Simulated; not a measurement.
Ts0.75+, configuration [Rn] 5f14 6d10 7s2 7p(up 3, down 1.25) (fractional occupations, a model configuration).

All-electron calculation, scalar-relativistic Kohn-Sham, r2SCAN, spin-polarised, spherical densities, finite nucleus; meta-GGA in the generalised Kohn-Sham scheme; Fermi nuclear charge, rms radius 6.13 fm (estimated from 0.836 A^(1/3) + 0.57 fm). Program: a radial shooting solver on a logarithmic mesh with Libxc functionals.

Energy parts (eV):
part                       energy
total                 -1439359.60
kinetic                1989570.44
electron-nucleus      -3910507.27
Hartree                 501768.03
exchange-correlation    -20190.80

Orbitals (lengths in bohr, moments of r in powers of bohr):
| orbital | occ. | eigenvalue (eV) | <1/r> | <r^2> | <r^4> |
|---|---|---|---|---|---|
| 1s up | 1 | -217494.8 | 211.8 | 0.0001192 | 4.633e-08 |
| 1s down | 1 | -217494.7 | 211.8 | 0.0001192 | 4.633e-08 |
| 2s up | 1 | -45374.84 | 49.94 | 0.001722 | 5.444e-06 |
| 2s down | 1 | -45374.84 | 49.94 | 0.001722 | 5.444e-06 |
| 2p up | 3 | -32890.72 | 33.38 | 0.001900 | 7.371e-06 |
| 2p down | 3 | -32890.70 | 33.38 | 0.001900 | 7.371e-06 |
| 3s up | 1 | -12332.29 | 17.52 | 0.01133 | 0.0001964 |
| 3s down | 1 | -12332.28 | 17.52 | 0.01133 | 0.0001964 |
| 3p up | 3 | -9017.668 | 13.10 | 0.01422 | 0.0003176 |
| 3p down | 3 | -9017.657 | 13.10 | 0.01422 | 0.0003176 |
| 3d up | 5 | -7190.488 | 11.66 | 0.01229 | 0.0002618 |
| 3d down | 5 | -7190.477 | 11.66 | 0.01229 | 0.0002618 |
| 4s up | 1 | -3629.567 | 7.605 | 0.05055 | 0.003641 |
| 4s down | 1 | -3629.545 | 7.605 | 0.05055 | 0.003641 |
| 4p up | 3 | -2558.155 | 5.996 | 0.06614 | 0.006311 |
| 4p down | 3 | -2558.136 | 5.996 | 0.06614 | 0.006311 |
| 4d up | 5 | -1861.888 | 5.328 | 0.07165 | 0.007739 |
| 4d down | 5 | -1861.866 | 5.328 | 0.07165 | 0.007739 |
| 4f up | 7 | -1241.252 | 4.944 | 0.06411 | 0.006850 |
| 4f down | 7 | -1241.231 | 4.944 | 0.06410 | 0.006850 |
| 5s up | 1 | -999.6475 | 3.601 | 0.1930 | 0.05142 |
| 5s down | 1 | -999.5880 | 3.601 | 0.1930 | 0.05142 |
| 5p up | 3 | -641.4690 | 2.884 | 0.2645 | 0.09778 |
| 5p down | 3 | -641.4248 | 2.884 | 0.2645 | 0.09777 |
| 5d up | 5 | -382.6245 | 2.476 | 0.3346 | 0.1622 |
| 5d down | 5 | -382.5750 | 2.476 | 0.3346 | 0.1621 |
| 6s up | 1 | -214.8327 | 1.692 | 0.7562 | 0.7927 |
| 6s down | 1 | -214.7007 | 1.691 | 0.7566 | 0.7938 |
| 5f up | 7 | -148.3622 | 2.067 | 0.4509 | 0.3255 |
| 5f down | 7 | -148.2938 | 2.067 | 0.4508 | 0.3254 |
| 6p up | 3 | -111.4093 | 1.294 | 1.177 | 1.970 |
| 6p down | 3 | -111.3574 | 1.293 | 1.177 | 1.965 |
| 6d up | 5 | -38.2287 | 0.9606 | 2.077 | 6.751 |
| 6d down | 5 | -38.0414 | 0.9659 | 2.043 | 6.444 |
| 7s up | 1 | -31.7147 | 0.6924 | 3.954 | 22.93 |
| 7s down | 1 | -30.7192 | 0.7059 | 3.827 | 21.40 |
| 7p up | 3 | -12.3699 | 0.4659 | 8.176 | 101.6 |
| 7p down | 1.25 | -10.7799 | 0.4620 | 8.477 | 112.4 |

The highest occupied level is 7p down at -10.780 eV. The spin density at the nucleus is -242.4 e/bohr^3 (1s -7.3, 2s 4.7, 3s 3.9, 4s 2.1, 5s 3.1, 6s 5.8, 7s -254.7). The electron density at the nucleus is 6.515e+07 e/bohr^3 (large components only). Spin moment in Bohr magnetons: 1.75. Summed over all electrons, <r^2> = 86.07 bohr^2, which gives a Langevin (diamagnetic) susceptibility term of -68.2 x 10^-6 cm^3/mol. The density falls to 0.001 e/bohr^3 at r = 4.57 bohr.

Run time: the calculation behind this took 0.43 s (wall time) on one thread (processor not recorded).
